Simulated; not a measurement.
Reactions of `BCB(B)F`.

Program: an electronic-structure code. Geometries: PBE0-D4/def2-TZVP. ΔE: electronic, gas phase. CCSD(T)/CBS adds triple-zeta CCSD(T) − MP2 to the extrapolated MP2 energy (def2 sets, frozen cores). This one scheme is used for every species, atoms too. Double bonds are as drawn, so ΔE can hold a change between cis and trans. DFT in def2-TZVPP. No spin–orbit coupling; open shells (•) take unrestricted orbitals. Spin–orbit coupling would lower the free atoms: a little for B, C, F. For Ga outer-core shells are correlated without core-valence functions, so the limit isn't a true one: a few kJ/mol of doubt a bond, and 10 to 20 or more in all where bonds break to atoms. Scalar relativity is left out up to krypton. One conformer a species, not always the lowest.

```
                                                  reaction  PBE0-D4 (eV)  ωB97X-V (eV)  B2PLYP (eV)
           `BCB(B)F` + `N=C(O)Cl` → `BOC(=N)Cl` + `BB(C)F`         -0.81         -0.88        -0.92
                 `BCB(B)F` + `C=CC` → `BB(F)/C=C/C` + `BC`         -0.06         -0.06        -0.08
                             `BCB(B)F` + H₂ → `BCBF` + BH₃         -0.34         -0.41        -0.46
                       `BCB(B)F` + `BF` → `BB(F)BF` + `BC`          0.58          0.59         0.61
`BCB(B)F` + `[SiH3][GaH][SH]` → `B[S][GaH][SiH3]` + `BCBF`         -1.12         -1.09        -1.13
                         `BCB(B)F` → 3 B• + C• + F• + 6 H•         43.26         43.08        42.76
       `BCB(B)F` + `CC(C)=CCl` → `BCB(C)F` + `B/C(C)=C/Cl`         -1.04         -0.99        -1.07
         `BCB(B)F` + `C#COC(C)F` → `BC(F)OC#C` + `BCB(C)F`         -0.36         -0.37        -0.41
         `BCB(B)F` + `CS[SiH2]O` → `BO[SiH2]SC` + `BB(C)F`         -1.19         -1.24        -1.28
               `BCB(B)F` + `COC(O)S` → `BSC(O)OC` + `BCBF`         -1.44         -1.36        -1.43
```

Q: Give the CCSD(T)/CBS values in the same order. (Estimate.)

A: the program gave: -0.89, -0.04, -0.41, 0.64, -1.14, 42.66, -1.03, -0.38, -1.23, -1.42 eV.

Largest T1 diagnostic: 0.014, for `BB(F)BF`.

Wall times of runs on species here (2 to 13 atoms): PBE0-D4/def2-TZVPP single point (23 runs), 0.05 to 6 s each on 2 to 4 threads, plus one NVIDIA H100 GPU for one of the runs; PBE0-D4/def2-TZVP vibrational analysis (14 runs), 0.15 s to 3.9 min each on 2 threads, plus one NVIDIA H100 GPU for one of the runs. They ran on various AMD EPYC, Arm Neoverse and Intel Xeon processors (where recorded). Some hosts and some GPUs were shared, and the program was a development build.
